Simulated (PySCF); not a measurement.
# Computed properties of C4H10BN, SMILES C/C=N/B(C)C

C4H10BN, SMILES C/C=N/B(C)C. Geometry optimised at B3LYP-D3(BJ)/def2-SVP. The structure was generated by enumeration; whether it is a known compound was not checked. The values are those of a single conformer. All values are computed for the isolated molecule unless a solvent is named; none is compared with measurement here.

**Structure.** The optimised structure has Cs symmetry. All 42 harmonic modes at B3LYP-D3(BJ)/def2-SVP (PySCF) are real, so it is a minimum. With heavy atoms numbered as in [CH3:1]/[CH:2]=[N:3]/[B:4]([CH3:5])[CH3:6], the shortest bond between them is C2–N3 at 1.250 Å and the longest B4–C6 at 1.591 Å.

**Vibrations.** The strongest infrared lines (harmonic, unscaled, degenerate partners summed) lie at 1955 cm⁻¹ (223 km/mol, N 56 %, C 38 %), 1246 cm⁻¹ (80 km/mol, B 44 %, H 43 %, C 12 %), 2991 cm⁻¹ (62 km/mol, H 92 %). The softest mode is at 70 cm⁻¹ and the zero-point energy is 85.2 kcal/mol.

**Electronic structure.** CAM-B3LYP/def2-TZVP (PySCF) places the frontier levels at -8.59 and 0.94 eV, a gap of 9.53 eV, and gives a dipole moment of 2.04 D and a mean polarisability of 75.9 bohr³. PBE/def2-TZVP (PySCF) at the same geometry gives -5.92 and -1.34 eV, so its gap is 4.95 eV narrower. An orbital gap is neither the optical nor the fundamental gap.

**Excitations.** TDA-CAM-B3LYP/def2-SVPD (PySCF) has S1 at 4.87 eV (254 nm, f = 0.000, dark); the most intense of the 10 singlets computed lies at 7.72 eV (f = 0.75). T1 (TDA) is at 4.34 eV, 0.53 eV under S1. TDA-PBE/def2-SVPD (PySCF) puts S1 at 4.76 eV. No vertical singlet excitation falls in the visible range (under 3.1 eV).

**NMR.** GIAO shifts at HF/pcSseg-1 (PySCF) (non-relativistic, atoms alike by connectivity averaged): ¹³C from 7.5 to 147.8 ppm against TMS; ¹H from 0.7 to 7.7 ppm against TMS; ¹¹B at 23.2 ppm against BF3.
